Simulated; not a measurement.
An input meant for VP₂H₆Br₂⁺, that is VBr2(PH3)2 with one electron fewer (charge 1, singlet).

```yaml
crystal:
  periodic: [false, false, false]
  atoms:
    - {symbol: V, position_ang: [1.265585, 0.032095, 0.400686]}
    - {symbol: Br, position_ang: [0.246464, 0.132107, 2.640710]}
    - {symbol: Br, position_ang: [3.376457, -0.133008, -0.725921]}
    - {symbol: P, position_ang: [-0.297921, 1.807867, -0.259729]}
    - {symbol: H, position_ang: [-0.445184, 2.313981, -1.583559]}
    - {symbol: H, position_ang: [-0.129458, 3.054687, 0.400463]}
    - {symbol: H, position_ang: [-1.677163, 1.624272, 0.033098]}
    - {symbol: P, position_ang: [-0.258572, -1.802101, -0.155044]}
    - {symbol: H, position_ang: [-1.644357, -1.641363, 0.118393]}
    - {symbol: H, position_ang: [-0.057771, -3.001309, 0.578640]}
    - {symbol: H, position_ang: [1.265585, 0.332095, 0.450686]}
basis:
  gaussian: {orbitals: 6-31G, final_grid: {core_spheres: 20, valence_spheres: 16, degree: 47}, nuclear_model: gaussian}
total_charge: 1
hamiltonian: {xc: {name: wPBEh}}
scf: {lower_state_search: full}
output: {forces: true}
```

```sh
$ dft run in.yaml --threads 4 --pin off --events-out ev --progress --plain --max-ram 8704MiB
```

It prints (some lines left out):

```
Functional definition: wPBEh
  name "wPBEh"
  cite "Heyd, Scuseria & Ernzerhof, J. Chem. Phys. 118, 8207 (2003) doi:10.1063/1.1564060"
  cite "Krukau, Vydrov, Izmaylov & Scuseria, J. Chem. Phys. 125, 224106 (2006) doi:10.1063/1.2404663"
  cite "Heyd & Scuseria, J. Chem. Phys. 120, 7274 (2004) doi:10.1063/1.1668634"
  cite "Ernzerhof & Perdew, J. Chem. Phys. 109, 3313 (1998) doi:10.1063/1.476928"
  cite "Perdew, Burke & Ernzerhof, Phys. Rev. Lett. 77, 3865 (1996) doi:10.1103/PhysRevLett.77.3865"
  parent pbe
  parameter a = 0.25
  parameter omega = 0.11/bohr
  exchange = wpbe_x - a*pbe_x_sr(omega) + a*exact_x_sr(omega)
  correlation = pbe_c
1393 factors; integrals over basis functions are off by at most 4.4e-4 eV
133 factors; integrals over basis functions are off by at most 6.5e-7 eV
mean field evaluation 1: about -183799.8844 eV, gradient 3.7e2 eV
mean field evaluation 2: about -183800.0122 eV, gradient 3.7e2 eV
mean field evaluation 4: about -182487.7650 eV, gradient 7.3e2 eV
mean field evaluation 8: about -184122.7721 eV, gradient 4.2e1 eV
mean field evaluation 16: about -184130.7391 eV, gradient 6.9e-2 eV
mean field evaluation 32: about -183796.1448 eV, gradient 3.7e2 eV
mean field evaluation 64: about -184050.8353 eV, gradient 1.4e2 eV
mean field evaluation 96: about -184119.0908 eV, gradient 4.3e1 eV
mean field -184130.73918570 eV, -6766.6798567767 hartree, gradient 2.7e-5 eV, S^2 0.000000; 4 other end points of the search recorded, 0 dependent functions left out
the calculation of the forces begins
reference -184130.73924132 eV, -6766.6798588208 hartree; 64, 64 occupied and 61, 61 virtual orbitals, 1393 factors
Total energy: -184130.73924132 eV, -6766.6798588208 hartree
Atom 0 at     1.265585     0.032095     0.400686 Å, force     4.839140 -1868.353426  -310.539833 eV/Å
Atom 1 at     0.246464     0.132107     2.640710 Å, force     0.870333     0.245787    -0.669399 eV/Å
Atom 2 at     3.376457    -0.133008    -0.725921 Å, force    -1.227095     0.093455     0.706202 eV/Å
Atom 3 at    -0.297921     1.807867    -0.259729 Å, force    -0.412198     1.113806    -0.415334 eV/Å
Atom 4 at    -0.445184     2.313981    -1.583559 Å, force     0.258844    -0.259235    -0.183147 eV/Å
Atom 5 at    -0.129458     3.054687     0.400463 Å, force     0.233138    -0.024474     0.223133 eV/Å
Atom 6 at    -1.677163     1.624272     0.033098 Å, force     0.032224    -0.343202     0.135847 eV/Å
Atom 7 at    -0.258572    -1.802101    -0.155044 Å, force     0.830775     1.431218    -0.570781 eV/Å
Atom 8 at    -1.644357    -1.641363     0.118393 Å, force    -0.255233     0.214795     0.156693 eV/Å
Atom 9 at    -0.057771    -3.001309     0.578640 Å, force     0.372008    -0.098318     0.272301 eV/Å
Atom 10 at     1.265585     0.332095     0.450686 Å, force    -5.541936  1865.979594   310.884319 eV/Å
Dipole moment:    -1.359057     0.335295    -0.601651 e Å
```

In this input one atom was put on top of another. Self-consistency was reached. The result belongs to that input, not to the species as meant.

The 6-31G sets use Cartesian d functions. This restricted singlet of an open-shell metal wasn't tested against broken symmetry.

Run time: the run behind this (11 atoms in its input) took 9.5 s of wall time on 4 threads of Intel Xeon 6975P-C. The host was shared with other jobs. The program was a development build.
